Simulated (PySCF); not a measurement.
In(H)2(F)(OH2) (FH4InO), SMILES O.[F][InH2] (of its parts, which are bonded in the computed structure), neutral, multiplicity 1. Geometry: B3LYP-D3(BJ)/def2-SVP. The def2 effective core potentials stand for the cores of In; spin–orbit coupling is left out.

Computed with B3LYP-D3(BJ)/def2-SVP (PySCF 2.14.0).

Harmonic wavenumbers (cm⁻¹): 236, 262, 286, 402, 411, 516, 556, 582, 594, 938, 1622, 1806, 1832, 3316, 3833. Rotational constants (GHz): 8.298, 4.753, 3.250; symmetry number 1.

Q: Work out the zero-point energy and the ideal-gas rigid-rotor harmonic-oscillator thermochemistry at 298.15 K and 1 atm.

A: ZPE = ½ Σ hcν = ½ × 17193 cm⁻¹ = 24.58 kcal/mol. H − E(el) = 28.71 kcal/mol. Entropy in cal/(mol K): translation 41.00, rotation 25.33, vibration 9.09, total 75.42. G − E(el) = 6.22 kcal/mol. Cp = 21.09 cal/(mol K).
